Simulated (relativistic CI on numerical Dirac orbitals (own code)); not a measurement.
## Radial parameters of Np⁵¹⁺

Calculated at this level of theory: Dirac-Coulomb-Breit CI, separate exchange-only KLI orbitals for each configuration, model QED (radiative potential, 1s self-energy scaled to tabulated hydrogen-like ionisation energies), unscaled Slater integrals (own radial code, finite nucleus).

Slater integrals F^k, G^k are unscaled and averaged over j, outside the closed core [Ar] 3d10; ζ comes from projecting the Hamiltonian with its Breit term on Σ l·s of the shell.

- 4s²4p⁶4d⁶: F^2(4d,4d) = 325180, F^4(4d,4d) = 221520, ζ(4d) = 193760 cm⁻¹; <r>(4d) = 0.3065, <r^2>(4d) = 0.1076 (bohr units).
- 4s²4p⁶4d⁵4f: F^2(4d,4d) = 325010, F^4(4d,4d) = 221400, ζ(4d) = 193560, F^2(4d,4f) = 328790, F^4(4d,4f) = 213110, G^1(4d,4f) = 321120, G^3(4d,4f) = 226400, G^5(4d,4f) = 167880, ζ(4f) = 40353 cm⁻¹; <r>(4d) = 0.3068, <r^2>(4d) = 0.1077, <r>(4f) = 0.282, <r^2>(4f) = 0.0898 (bohr units).
- 4s²4p⁵4d⁷: ζ(4p) = 1.6299e+06, F^2(4d,4d) = 325110, F^4(4d,4d) = 221470, F^2(4p,4d) = 325040, G^1(4p,4d) = 400190, G^3(4p,4d) = 256650, ζ(4d) = 193240 cm⁻¹; <r>(4p) = 0.3058, <r^2>(4p) = 0.1063, <r>(4d) = 0.3066, <r^2>(4d) = 0.1076 (bohr units).

**Question.** Give the Racah parameters of the d shell in 4s²4p⁶4d⁶.

**Answer.** B = F²/49 − 5F⁴/441 = 4125 cm⁻¹ and C = 35F⁴/441 = 17581 cm⁻¹.

Averages of the first 10 configurations, taken without configuration mixing, which lowers the lowest level and can move excited configurations by several eV; other configurations of the list can lie among them:

```tsv
Configuration	Parity	States	Average energy above the lowest level (eV)
4s²4p⁶4d⁶	even	210	102.1
4s²4p⁶4d⁵4f	odd	3528	424.5
4s²4p⁵4d⁷	odd	720	494.4
4s²4p⁴4d⁸	even	675	891.0
4s4p⁶4d⁷	even	240	867.5
4s4p⁶4d⁶4f	odd	5880	1186.9
4p⁶4d⁸	even	45	1639.2
4s4p⁵4d⁸	odd	540	1257.7
4s²4p⁶4d⁵5s	even	504	983.5
4s²4p⁶4d⁵5d	even	2520	1321.1
```

Cost: the run behind this took 2.1 s on one thread (processor not recorded).
